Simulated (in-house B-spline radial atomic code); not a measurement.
Whole-atom quantities along the 59-electron series, configuration 1s2 2s2 2p6 3s2 3p6 3d10 4s2 4p6 4d10 4f5/2(6) 4f7/2(7). Breit and QED terms are first order and not part of the total energy; the density at the nucleus is averaged over the nuclear charge. Computed with an all-electron radial atomic-structure program (B-spline basis): Dirac-Hartree-Fock, jj configuration that fills j = l - 1/2 first, finite nuclei.

For ions that NIST doesn't list, the configuration is carried over from the isoelectronic series.

```tsv
ion	Z	E/Z² (Eh)	Σ<r²> (bohr²)	n(0)/Z³ (bohr⁻³)	Lamb diamagnetic shielding (ppm)	repulsion over attraction	Breit energy (eV)	self-energy (eV)	vacuum polarisation (eV)
Fm41+	100	-3.3958	3.4317	10.427	15328.9	0.098602	1334.68	1335.02	-359.96
Md42+	101	-3.4143	3.3244	11.006	15611.1	0.09733	1384.9	1398.25	-383.7
No43+	102	-3.433	3.2219	11.625	15899.8	0.096063	1436.74	1464.49	-409.09
Lr44+	103	-3.4518	3.1239	12.224	16194.3	0.094805	1490.18	1533.92	-435.97
Rf45+	104	-3.4708	3.0303	12.927	16496.8	0.093548	1545.4	1606.86	-465.02
Db46+	105	?	?	?	?	?	?	?	?
Sg47+	106	?	?	?	?	?	?	?	?
Bh48+	107	-3.5292	2.7723	15.352	17450.9	0.089795	1722.16	1849.66	-565.25
Hs49+	108	-3.5492	2.6933	16.311	17786.5	0.088547	1785.06	1938.53	-603.79
Mt50+	109	?	?	?	?	?	?	?	?
Ds51+	110	-3.5899	2.5447	18.188	18482.8	0.086076	1916.98	2130.82	-688.13
```

Fill in the row of Db46+.

E/Z² (Eh): -3.49; Σ<r²> (bohr²): 2.9406; n(0)/Z³ (bohr⁻³): 13.68; Lamb diamagnetic shielding (ppm): 16806.7; repulsion over attraction: 0.092294; Breit energy (eV): 1602.43; self-energy (eV): 1683.59; vacuum polarisation (eV): -496.14.

Fill in the row of Sg47+.

E/Z² (Eh): -3.5095; Σ<r²> (bohr²): 2.8547; n(0)/Z³ (bohr⁻³): 14.487; Lamb diamagnetic shielding (ppm): 17124.6; repulsion over attraction: 0.091043; Breit energy (eV): 1661.32; self-energy (eV): 1764.41; vacuum polarisation (eV): -529.49.

Fill in the row of Mt50+.

E/Z² (Eh): -3.5694; Σ<r²> (bohr²): 2.6175; n(0)/Z³ (bohr⁻³): 17.195; Lamb diamagnetic shielding (ppm): 18129.4; repulsion over attraction: 0.087312; Breit energy (eV): 1849.9; self-energy (eV): 2031.4; vacuum polarisation (eV): -644.35.

With what power of Z does the column «self-energy (eV)» change over this range?

A fit of the logarithm of its size against log Z from Z = 100 to 110 has slope 4.90. One-loop self-energy scales as Z⁴F(Zα), with F falling from low Z to about Z = 90.

Time and hardware: 11 timed runs behind this took 0.52 to 1.1 s of wall time each (median 0.78 s), on one thread (processor not recorded).
